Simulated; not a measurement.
Program: an electronic-structure code.

Input:

```yaml
crystal:
  periodic: [false, false, false]
  atoms:
    - { symbol: B, position_ang: [0.345446, -0.061887, -0.190164] }
    - { symbol: H, position_ang: [0.873799, -0.319052, 0.86548] }
    - { symbol: Cl, position_ang: [1.386477, 0.097409, -1.627298] }
    - { symbol: "N", position_ang: [-1.025939, 0.105333, -0.271582] }
    - { symbol: H, position_ang: [-1.609395, 0.010366, 0.557798] }
    - { symbol: H, position_ang: [-1.514402, 0.321374, -1.133621] }
    - { symbol: O, position_ang: [-1.640509, -0.420516, 2.636927] }
    - { symbol: H, position_ang: [-0.663976, -0.534129, 2.654561] }
magnetization:
  spin_polarized: true
  initial_magnetization: 1
basis:
  gaussian: { orbitals: def2-SVP }
hamiltonian:
  xc: b3lyp
neb:
  order_check: false
  images: 7
  f_tol: 0.03
  max_iterations: 8
  spring: 20.0
  final_atoms:
    - { symbol: B, position_ang: [0.345446, -0.061887, -0.190164] }
    - { symbol: H, position_ang: [0.873799, -0.319052, 0.86548] }
    - { symbol: Cl, position_ang: [1.386477, 0.097409, -1.627298] }
    - { symbol: "N", position_ang: [-1.025939, 0.105333, -0.271582] }
    - { symbol: H, position_ang: [-1.609395, 0.010366, 0.557798] }
    - { symbol: H, position_ang: [-1.514402, 0.321374, -1.133621] }
    - { symbol: O, position_ang: [-1.640509, -0.420516, 2.636927] }
    - { symbol: H, position_ang: [-0.663976, -0.534129, 2.654561] }
  initial_path: idpp
```

Run as:

```bash
$ dft run input.yaml --threads 2 --pin off --max-ram 3072MiB --backend cpu --events-out ev --progress --plain --runs-dir out
```

Q: What does the program answer?

A: The input was rejected before any iteration.

```
Error: invalid value for `neb.final_atoms`: is identical to crystal.atoms — the two endpoints must differ for a path to exist
```

Run time: the B3LYP/def2-SVP path search behind this (8 atoms in its input) lasted 0.03 s of wall time on 2 threads of Arm Neoverse V1. The host was shared with other jobs. The program was a development build.
